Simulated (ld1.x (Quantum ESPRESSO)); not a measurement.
# Transferability test, TM potential for neptunium (Np)

```
Element                 : neptunium
Generator               : ld1.x (Quantum ESPRESSO) 7.5
Type                    : norm-conserving Troullier–Martins (Kleinman–Bylander form)
Functional              : PW91
Relativity              : scalar-relativistic
Frozen core             : [Xe] 4f14 5d10
Valence charge          : 15
Reference configuration : 5f4 6s2 6p6 6d1 7s2 7p0
Partial waves           : 6p (bound): rc 2.20 bohr; 6d (bound): rc 3.00 bohr; 5f (bound): rc 1.80 bohr; 6s (bound): rc 1.60 bohr
Local potential         : the s channel
Core correction         : a·sin(br)/r model core inside 1.20 bohr
```

Occupied shells without a wave of their own: 7s. They enter only through the test configuration that unscreens the potential, and ld1.x also counts them in the model core charge.

Energies are relative to the spin-unpolarised reference configuration 5f4 6s2 6p6 6d1 7s2 7p0; without spin polarisation the order of configurations can differ from experiment. Not all tests gave a result: 1 of 7 tests not solved or not reliable. Left out of the table: 5f5 6s2 6p6 6d0 7s1 7p0 (solver errors, printed error -12.2 eV). The frozen-core shift is the all-electron ΔE with the core orbitals held at their reference shape minus the fully relaxed ΔE.

ld1.x takes every shell without a wave as core, so the model core holds the 7s electrons as well and exchange and correlation see them twice. This cancels in the reference configuration, but the file is broken for other ones, and its errors say nothing about a proper core correction.

| valence configuration | charge | ΔE all-electron (eV) | error AE − PS (meV) | frozen-core shift (meV) |
| --- | --- | --- | --- | --- |
| 5f4 6s2 6p6 6d1 7s1 7p0 | +1 | 6.865 | -225 | +3.9 |
| 5f4 6s2 6p6 6d1 7s0 7p0 | +2 | 19.153 | -780 | +10 |
| 5f4 6s2 6p6 6d0 7s0 7p0 | +3 | 37.578 | -1203 | +16 |
| 5f3 6s2 6p6 6d2 7s2 7p0 | 0 | 3.237 | +7.6 | -6.5 |
| 5f4 6s2 6p6 6d2 7s0 7p0 | +1 | 8.505 | -414 | +6.8 |
| 5f5 6s2 6p6 6d0 7s2 7p0 | 0 | -0.972 | -74 | +77 |

Levels in the configuration 5f4 6s2 6p6 6d1 7s1 7p0:

```
level  all-electron (eV)  pseudo (eV)
   5f            -10.465      -10.645
   6s            -56.204      -56.374
   6p            -30.217      -30.371
   6d             -7.946       -8.147
   7s             -9.491       -9.868
```

A variational frozen-core shift is positive and of second order in the change. This column holds negative values, so the frozen-core run of ld1.x carries numerical noise or an error of first order here, and the column gives no more than the rough size of the effect.

Time and hardware: the calculation behind this took 4.4 s on one thread (processor not recorded).
